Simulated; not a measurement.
The numbers below are computed, except where a source is named.
Species: At0.5+. Configuration: [Kr] 4d10 4f14 5s1.5 5p6 5d10 6s2 6p5 (fractional occupations, a model configuration). Level of theory: Dirac Kohn-Sham, PBE, spin-unpolarised, spherical densities, finite nucleus; open shells are shared between the two j in proportion to 2j + 1; Fermi nuclear charge, rms radius 5.5391 fm (a radial shooting solver on a logarithmic mesh with Libxc functionals).

Radial electron density D(r) = 4 pi r^2 rho(r):

r (bohr),D(r) (e/bohr)
0.001986,37.82
0.002311,45.42
0.002691,54.06
0.003133,63.65
0.003647,74.04
0.004246,84.91
0.004943,95.81
0.005754,106.1
0.006698,115.1
0.007798,121.9
0.009078,125.9
0.01057,126.7
0.0123,124.4
0.01432,120.0
0.01667,115.0
0.01941,112.0
0.0226,113.3
0.02631,120.2
0.03063,132.3
0.03565,146.5
0.04151,157.7
0.04832,161.0
0.05625,154.5
0.06549,141.6
0.07624,130.6
0.08875,129.3
0.1033,139.1
0.1203,150.9
0.14,151.5
0.163,134.5
0.1898,108.5
0.2209,91.03
0.2572,91.57
0.2994,102.0
0.3486,104.6
0.4058,90.46
0.4724,66.25
0.55,45.19
0.6403,33.97
0.7454,29.74
0.8677,26.46
1.01,21.32
1.176,15.39
1.369,10.58
1.594,7.524
1.855,5.688
2.16,4.326
2.515,3.079
2.927,1.954
3.408,1.077
3.967,0.5084
4.619,0.2031
5.377,0.06700
6.26,0.01756
7.287,0.003511
8.483,0.0005155

D(r) has 4 maxima, at r = 0.0102, 0.0472, 0.130, 0.332 bohr, and minima at 0.0202, 0.0833, 0.237 bohr, inside which lie 2.04, 10.96, 30.19 electrons.

Cost: the calculation behind this took 0.16 s (wall time) on one thread (processor not recorded).
